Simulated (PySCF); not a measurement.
Question: What does the PBE0-D3(BJ)/def2-SVP structure of `CN(C)C1=CC=C[CH-]1` look like in three dimensions? (Charge -1.)

Answer: 
```
atom  x, y, z in Å
C1    -1.5192    1.3640   -0.4465
N2    -0.9686    0.0407   -0.3544
C3    -1.7724   -0.8246    0.4630
C4     0.4341    0.0065   -0.0454
C5     1.0510    0.4450    1.1530
C6     2.4383    0.2229    1.0212
C7     2.6769   -0.3491   -0.2483
C8     1.4370   -0.4832   -0.9090
H9    -1.5778    1.9021    0.5313
H10   -2.5474    1.3347   -0.8612
H11   -0.8939    1.9739   -1.1150
H12   -2.8058   -0.8931    0.0664
H13   -1.3353   -1.8341    0.4653
H14   -1.8530   -0.4983    1.5289
H15    0.5435    0.8767    2.0213
H16    3.1984    0.4549    1.7747
H17    3.6538   -0.6372   -0.6497
H18    1.2566   -0.8886   -1.9085
```

Any rigid rotation of these coordinates is as good. Atoms count from 1 in this order. All 3 C–N bonds measure 1.436 to 1.437 Å. C5 (aromatic CH carbon) is planar (angles 126.3°, 126.2° and 107.5°, sum 360.0°, 0.00 Å off the plane of its three neighbours). Of the pairs four or more bonds apart, H10···H12 is among the closest relative to their van der Waals radii: 2.43 Å, 101 % of the sum of Bondi's values. N2 (aniline-type nitrogen) is pyramidal (angles 114.2°, 114.2° and 112.2°, sum 340.5°, 0.37 Å off the plane of its three neighbours).

Bonds between heavy atoms (Å): C1–N2 1.436, N2–C3 1.436, N2–C4 1.437, C4–C5 1.417, C5–C6 1.411, C6–C7 1.413, C7–C8 1.411, C4–C8 1.411.

Computed with PBE0-D3(BJ)/def2-SVP geometry optimisation, gas phase in PySCF 2.14.0.

Point group: Cs (every atom within 0.08 Å of its image). PBE0-D3(BJ)/def2-SVP frequencies: not computed here. The geometry's basis has no diffuse functions, a weakness for an anion.

The PBE0-D3(BJ)/def2-SVP geometry optimisation behind this (18 atoms in its input) needed 61 s (wall time) on one thread of Arm Neoverse V2, with a peak memory of 0.76 GiB. The host was shared with other jobs.
